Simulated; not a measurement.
The numbers below are computed, except where a source is named.
Species: neutral meitnerium. Configuration: [Rn] 5f11 6d8 7s2 7p2 (a chosen configuration; the ground configuration is not known). Code: a radial shooting solver on a logarithmic mesh with Libxc functionals. Model: scalar-relativistic Kohn-Sham, PBEsol, spin-unpolarised, spherical densities, finite nucleus; Fermi nuclear charge, rms radius 6.02 fm (estimated from 0.836 A^(1/3) + 0.57 fm).

Radial electron density D(r) = 4 pi r^2 rho(r):

| r (bohr) | D(r) (e/bohr) |
|---|---|
| 0.0006412 | 35.84 |
| 0.0007524 | 42.71 |
| 0.000883 | 50.62 |
| 0.001036 | 59.64 |
| 0.001226 | 70.32 |
| 0.001438 | 81.61 |
| 0.001688 | 93.88 |
| 0.001981 | 106.9 |
| 0.002343 | 120.9 |
| 0.00275 | 134.1 |
| 0.003227 | 146.3 |
| 0.003787 | 156.8 |
| 0.00448 | 164.9 |
| 0.005257 | 169.0 |
| 0.006169 | 169.0 |
| 0.007239 | 165.1 |
| 0.008564 | 157.7 |
| 0.01005 | 149.8 |
| 0.01179 | 144.0 |
| 0.01384 | 143.7 |
| 0.01637 | 152.4 |
| 0.01921 | 169.7 |
| 0.02255 | 192.5 |
| 0.02646 | 214.0 |
| 0.0313 | 226.1 |
| 0.03673 | 221.9 |
| 0.0431 | 204.7 |
| 0.05058 | 185.7 |
| 0.05983 | 179.7 |
| 0.07021 | 193.8 |
| 0.0824 | 216.1 |
| 0.09669 | 224.3 |
| 0.1144 | 203.5 |
| 0.1342 | 169.2 |
| 0.1575 | 150.5 |
| 0.1848 | 159.2 |
| 0.2187 | 173.4 |
| 0.2566 | 159.8 |
| 0.3011 | 119.8 |
| 0.3534 | 82.49 |
| 0.418 | 68.32 |
| 0.4906 | 69.10 |
| 0.5757 | 64.93 |
| 0.6756 | 51.89 |
| 0.7991 | 37.24 |
| 0.9378 | 27.77 |
| 1.101 | 21.59 |
| 1.291 | 16.44 |
| 1.528 | 11.61 |
| 1.793 | 7.924 |
| 2.104 | 5.241 |
| 2.469 | 3.366 |
| 2.921 | 2.036 |
| 3.427 | 1.218 |
| 4.022 | 0.7055 |
| 4.72 | 0.3889 |
| 5.583 | 0.1892 |
| 6.552 | 0.08321 |
| 7.689 | 0.03095 |
| 9.023 | 0.009331 |
| 10.67 | 0.002006 |
| 12.53 | 0.0003407 |

D(r) has 5 maxima, at r = 0.00569, 0.0326, 0.0936, 0.222, 0.498 bohr, and minima at 0.0129, 0.0575, 0.161, 0.432 bohr, inside which lie 1.78, 10.52, 30.29, 63.08 electrons.

Timing: the run behind this took 0.21 s of wall time on one thread (processor not recorded).
